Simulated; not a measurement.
A set of 12 reactions (ligand exchange), with CCSD(T)/CBS values in kJ/mol:

```csv
reaction,ΔE
`N[SiH2]C[TeH]` + PH₃ → `P[TeH]` + `C[SiH2]N`,-56.7
`C[Si](O)(O)S` + `C[SiH](O)O` → `C[SiH](O)O[Si](C)(O)O` + H₂S,-68.4
`BC(=C=N)OC` + `C=C[SiH](O)F` → `BO[SiH](F)C=C` + `COC=C=N`,-65.7
`C[O][W]([OH])([F])([Cl])([Cl])[O]C` + HCl → `C[O][W]([OH])([Cl])([Cl])([Cl])[O]C` + H–F,9.5
`CBC[SiH2]S` + H₂Te → `S[SiH2][TeH]` + `CBC`,-45.7
`C[N]([SiH3])[GaH2]` + H₂S → `[SH][GaH2]` + `CN[SiH3]`,-36.8
`C[N](C)[In]([Cl])[N](C)C` + NH₃ → `C[N](C)[In]([NH2])[Cl]` + `CNC`,-0.6
`BC(=C=N)OC` + `[SiH3][SiH2][SeH]` → `B[Se][SiH2][SiH3]` + `COC=C=N`,-21.2
`O[SiH2][SiH](F)F` + `CN[SiH2]O` → `CN([SiH2]O)[SiH2]O` + `F[SiH2]F`,-95.3
`C[SiH2][O][GaH2]` + `B[SeH]` → `B[Se][SiH2]C` + `[OH][GaH2]`,43.3
`C[SiH](Cl)[SeH]` + CH₃SH → `CS[SiH](C)Cl` + H₂Se,-0.7
`N=C=C[SiH2][SiH3]` + `O[Si]Br` → `[SiH3]O[Si]Br` + `N=C=C[SiH3]`,-97.4
```

Program: an electronic-structure code. Geometries: PBE0-D4/def2-TZVP. ΔE: electronic, gas phase. CCSD(T)/CBS is the MP2 limit (def2-TZVPP, def2-QZVPP) plus CCSD(T) − MP2 in def2-TZVPP, frozen cores. This one scheme is used for every species. Functionals use def2-TZVPP. B3LYP here is the variant with VWN-RPA as its local correlation; programs differ in this. Elements past krypton have def2 core potentials. For Br, Ga, In, Se, Te, W outer-core shells are correlated without core-valence functions, which leaves a few kJ/mol of doubt a bond. Scalar relativity is left out up to krypton. One conformer a species, not always the lowest.

Question: Give the mean, mean absolute and largest difference (level minus CCSD(T)/CBS, kJ/mol) for: r2SCAN-D4, PBE0-D4, B3LYP-D4, B2PLYP, PBE, r2SCAN, PBE0, B3LYP, HF/def2-TZVPP, SCS-MP2/def2-TZVPP, CCSD/def2-TZVPP, CCSD(T)/def2-TZVPP, HF/def2-QZVPP, MP2/def2-QZVPP. (Estimate.)

Answer: the program gave:
```
             level  mean  mean absolute  largest
         r2SCAN-D4   3.2            7.8     14.3
           PBE0-D4   2.6            8.5     19.3
          B3LYP-D4   1.2            4.9      9.9
            B2PLYP   0.5            4.8     11.0
               PBE   5.8           14.5     31.8
            r2SCAN   3.2            8.5     16.0
              PBE0   2.7           11.2     22.2
             B3LYP   1.5            9.3     22.8
     HF/def2-TZVPP  -5.0           15.8     33.1
SCS-MP2/def2-TZVPP  -0.9            4.0    -11.8
   CCSD/def2-TZVPP   0.6            4.9     13.8
CCSD(T)/def2-TZVPP   1.5            3.2      8.6
     HF/def2-QZVPP  -5.3           16.4     33.6
    MP2/def2-QZVPP  -1.9            4.7    -16.5
```

The largest T1 diagnostic in the set is 0.021, for `C[O][W]([OH])([Cl])([Cl])([Cl])[O]C` (customary mark 0.02).

CCSD(T)/CBS is a level of theory with its own doubt, and the functionals carry their triple-zeta basis error, so these figures describe this set and don't rank the functionals.

Wall times of runs on species here (2 to 20 atoms): PBE0-D4/def2-TZVPP single point (45 runs), 0.15 to 9.6 s each on 2 to 4 threads, plus one NVIDIA H100 GPU for 6 of the runs; B3LYP-D4/def2-TZVPP single point (45 runs), 0.25 to 11 s each on 2 to 4 threads, plus one NVIDIA H100 GPU for 6 of the runs; PBE0-D4/def2-TZVP relaxation (45 runs), 0.6 s to 1.8 min each on 2 to 4 threads, plus one NVIDIA H100 GPU for 6 of the runs; PBE0-D4/def2-TZVP vibrational analysis (38 runs), 1.2 s to 4.5 min each on 2 to 4 threads, plus one NVIDIA H100 GPU for 2 of the runs. They ran on various AMD EPYC, Arm Neoverse and Intel Xeon processors (where recorded). Some hosts and some GPUs were shared with other jobs. The program was a development build.
